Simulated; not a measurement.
Species: Bh90+. Configuration: [Ne] 3s2 3p5.

All-electron calculation, scalar-relativistic Kohn-Sham, PBE, spin-unpolarised, spherical densities, finite nucleus; Fermi nuclear charge, rms radius 5.97 fm (estimated from 0.836 A^(1/3) + 0.57 fm). Program: a radial shooting solver on a logarithmic mesh with Libxc functionals.

Energy parts (Ry):
part                        energy
total                  -60138.0784
kinetic                 82097.3551
electron-nucleus      -146165.1592
Hartree                  4506.9226
exchange-correlation     -577.1969

Orbitals (lengths in bohr, moments of r in powers of bohr; <r^-3> diverges for s and p1/2; r(90%) holds 90 % of the orbital's charge):
orbital  occ.  eigenvalue (Ry)  r(90%)  <1/r>  <r^-3>      <r^2>
1s          2        -13148.39  0.0202  166.9       -  0.0001648
2s          2        -3130.620  0.0701  39.71       -   0.002377
2p          6        -2571.556  0.0716  29.70   94940   0.002342
3s          2        -1228.930   0.163  15.15       -    0.01409
3p          5        -1070.869   0.173  12.39   28180    0.01569
3d          0        -983.4179   0.160  11.26    2731    0.01270
4s          0        -641.2927   0.299  7.709       -    0.05035

The highest occupied level is 3p at -14569.9 eV. The electron density at the nucleus is 2.549e+07 e/bohr^3 (large components only). Summed over all electrons, <r^2> = 0.1258 bohr^2, which gives a Langevin (diamagnetic) susceptibility term of -0.0996 x 10^-6 cm^3/mol.

Run time: the calculation behind this took 0.07 s of wall time on one thread (processor not recorded).
